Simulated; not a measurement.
Values are calculated unless marked as measured or tabulated.
Question: These are the eigenvalues of the occupied orbitals of an atom or ion with whole-number occupations (eV). Level of theory: Dirac Kohn-Sham, LB94 model potential, spin-unpolarised, spherical densities, finite nucleus; Fermi nuclear charge, rms radius of each element as measured or else 0.836 A^(1/3) + 0.57 fm (a radial shooting solver on a logarithmic mesh with Libxc functionals).

| orbital | eigenvalue |
|---|---|
| 1s1/2 | -117029.7 |
| 2s1/2 | -24987.35 |
| 2p1/2 | -24289.38 |
| 2p3/2 | -20614.39 |
| 3s1/2 | -9029.925 |
| 3p1/2 | -8715.111 |
| 3p3/2 | -7834.305 |
| 3d3/2 | -7339.578 |
| 3d5/2 | -7155.509 |

Which element is it, and in what charge state? The configuration may be excited. Open shells, if any, fill j = l - 1/2 first.

Answer: Z = 91, protactinium, charge +63: Pa63+ in [Ar] 3d10. The list shows which subshells hold electrons but not how many an open one holds; the 1s level, -4300.8 hartree, gives Z - s = 92.7 by -(Z - s)^2/2, which with screening and relativity narrows Z to a few neighbours, and the depths of the outer levels then fix element, charge and occupations together.

Cost: the calculation behind this took 0.07 s of wall time on one thread (processor not recorded).
